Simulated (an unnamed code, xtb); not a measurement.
One start relaxed at several levels (xtb for GFN2-xTB, else the unnamed code in def2-TZVP; the unnamed code runs restricted): C2H9NSi (intended: SMILES C[SiH2]CN), force-field geometry of the drawing.

```xyz
13

C     -1.2554     0.5253    -1.1892
Si     0.4200    -0.2641    -0.9505
C      0.9973    -0.0244     0.8139
N      0.1028    -0.7180     1.7324
H     -1.1962     1.6026    -0.9312
H     -1.5670     0.4150    -2.2480
H     -1.9980     0.0272    -0.5329
H      1.3843     0.3673    -1.8631
H      0.3340    -1.7011    -1.2496
H      1.0281     1.0617     1.0495
H      2.0222    -0.4432     0.9044
H     -0.7967    -0.1861     1.7765
H      0.5245    -0.6621     2.6876
```
Charge 0, spin multiplicity 1.

Bonds are judged by distance (1.2 times the sum of covalent radii, 1.32 for bridging hydrogen, 1.5 where pieces are held stiffly; atoms across a flat four-ring of two O, N, S or halogen bridges, and doubly bridged s-block atoms, are not joined).

```tsv
level	first stationary point	lowering from it (kcal/mol)	final structure	point group	C–N bonds (Å)	C–Si bonds (Å)	C–H bonds (Å)	lowest mode (cm⁻¹)	rough cost (core-s, shared machine)
GFN2-xTB	minimum	0.0	same bonds	C1	1.460	1.901 to 1.911	1.086 to 1.102	64	-
PBE	minimum	0.0	same bonds	C1	1.473	1.886 to 1.899	1.100 to 1.111	87	300
PBE0	minimum	0.0	same bonds	C1	1.460	1.874 to 1.887	1.092 to 1.102	90	500
```

GFN2-xTB: Another start of this set ends 0.89 kcal/mol lower at this level (same bonds; that end against this one: another conformation, C–Si–C–N torsions 180° against 62°; Cs).
PBE: Another start of this set ends 0.20 kcal/mol lower at this level (same bonds; that end against this one: another conformation, C–Si–C–N torsions 180° against 55°; Cs).
